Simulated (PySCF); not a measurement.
Curvature of the energy in the electron number along the noble gases, charge +1

Calculated with PySCF 2.14, in def2-TZVPPD, non-relativistic, def2-TZVPPD with the def2 core potential (28 electrons), ECP, def2-TZVPPD with the def2 core potential (60 electrons), ECP: one orbital is emptied in steps, and each cell gives the departure of E from the straight line at half an electron, in eV (from a cubic fit). The exact functional gives zero.

| species | orbital | LDA | PBE | r2SCAN | PBE0 | BHandHLYP | LC-wPBE | wB97X | UHF |
| --- | --- | --- | --- | --- | --- | --- | --- | --- | --- |
| Ne⁺ | 2p beta | -2.58 | -2.48 | -2.23 | -1.69 | -0.94 | -1.10 | -1.07 | 0.65 |
| Ar⁺ | 3p beta | -1.56 | -1.51 | -1.39 | -1.06 | -0.64 | -0.32 | -0.42 | 0.30 |
| Kr⁺ | 4p beta | -1.37 | -1.31 | -1.21 | -0.93 | -0.58 | -0.20 | -0.33 | 0.23 |
| Xe⁺ | 5p beta | -1.16 | -1.12 | -1.02 | -0.79 | -0.51 | -0.10 | -0.25 | 0.19 |
| Rn⁺ | 6p beta | -1.10 | -1.06 | -0.95 | -0.75 | -0.49 | -0.07 | -0.23 | 0.17 |

Question: How does the mean departure depend on the functional?

Answer: LDA -1.55 eV; PBE -1.49 eV; r2SCAN -1.36 eV; PBE0 -1.05 eV; BHandHLYP -0.63 eV; LC-wPBE -0.36 eV; wB97X -0.46 eV; UHF 0.31 eV. Semilocal functionals are convex (delocalisation error), Hartree-Fock is concave or straight, and exact exchange removes curvature roughly in proportion to its share, so among the functionals the range-separated hybrids usually come closest to zero.

No spin-orbit coupling is included.

Cost: 24 of the runs behind this (PySCF) took 0.2 to 15 s of wall time each (median 3.5 s), on one thread of various Arm Neoverse and Intel Xeon processors. The hosts were shared with other jobs, which can slow a run.
